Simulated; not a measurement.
All-electron atom: Ac21+ in [Xe] 4f12 6s2 (not the ground configuration). Calculated with a radial shooting solver on a logarithmic mesh with Libxc functionals: scalar-relativistic Kohn-Sham, BLYP, spin-polarised, spherical densities, point nucleus; open shells are filled with parallel spins first (spin-orbit coupling, left out, can overturn this in heavy ions).

Radial electron density D(r) = 4 pi r^2 rho(r):

| r (bohr) | D(r) (e/bohr) | spin D(r) |
|---|---|---|
| 0.0008561 | 15.23 | 0.00000629 |
| 0.0009808 | 18.30 | 0.00000751 |
| 0.001133 | 22.16 | 0.00000900 |
| 0.001298 | 26.44 | 0.0000106 |
| 0.001487 | 31.40 | 0.0000124 |
| 0.001717 | 37.48 | 0.0000145 |
| 0.001967 | 44.02 | 0.0000167 |
| 0.002254 | 51.37 | 0.0000189 |
| 0.002603 | 60.00 | 0.0000212 |
| 0.002982 | 68.85 | 0.0000230 |
| 0.003444 | 78.79 | 0.0000243 |
| 0.003946 | 88.46 | 0.0000245 |
| 0.004521 | 98.03 | 0.0000231 |
| 0.005221 | 107.6 | 0.0000189 |
| 0.005981 | 115.5 | 0.0000113 |
| 0.006853 | 121.7 | -0.00000100 |
| 0.007914 | 126.0 | -0.0000210 |
| 0.009067 | 127.4 | -0.0000482 |
| 0.01039 | 126.3 | -0.0000855 |
| 0.012 | 122.8 | -0.000138 |
| 0.01374 | 118.3 | -0.000201 |
| 0.01575 | 114.2 | -0.000278 |
| 0.01819 | 112.2 | -0.000373 |
| 0.02083 | 114.5 | -0.000470 |
| 0.02387 | 122.0 | -0.000559 |
| 0.02757 | 135.0 | -0.000600 |
| 0.03158 | 150.0 | -0.000479 |
| 0.03618 | 163.9 | 0.0000581 |
| 0.04179 | 172.4 | 0.00177 |
| 0.04788 | 171.5 | 0.00592 |
| 0.05529 | 161.3 | 0.0164 |
| 0.06335 | 147.6 | 0.0386 |
| 0.07258 | 137.2 | 0.0843 |
| 0.08382 | 136.8 | 0.181 |
| 0.09603 | 147.0 | 0.350 |
| 0.11 | 160.1 | 0.640 |
| 0.1271 | 164.9 | 1.13 |
| 0.1456 | 153.2 | 1.82 |
| 0.1668 | 129.1 | 2.73 |
| 0.1926 | 104.7 | 3.87 |
| 0.2207 | 95.74 | 4.95 |
| 0.2528 | 101.5 | 5.81 |
| 0.292 | 110.6 | 6.18 |
| 0.3345 | 108.1 | 5.89 |
| 0.3832 | 91.24 | 5.02 |
| 0.4426 | 66.48 | 3.73 |
| 0.5071 | 46.81 | 2.48 |
| 0.5809 | 34.19 | 1.42 |
| 0.6709 | 25.38 | 0.656 |
| 0.7686 | 18.15 | 0.250 |
| 0.8877 | 11.52 | 0.0641 |
| 1.017 | 7.268 | 0.00938 |
| 1.165 | 4.689 | -0.00276 |
| 1.346 | 2.745 | -0.00431 |
| 1.542 | 1.326 | -0.00323 |
| 1.766 | 0.4668 | -0.00159 |
| 2.04 | 0.1026 | -0.000464 |
| 2.337 | 0.01566 | -0.0000882 |
| 2.677 | 0.001426 | -0.00000972 |

D(r) has 4 maxima, at r = 0.00914, 0.0442, 0.124, 0.306 bohr, and minima at 0.0182, 0.0786, 0.222 bohr, inside which lie 1.85, 10.89, 30.16 electrons.

Cost: the run behind this took 0.29 s (wall time) on one thread of Arm Neoverse V2. The host was shared, so the time is rough.
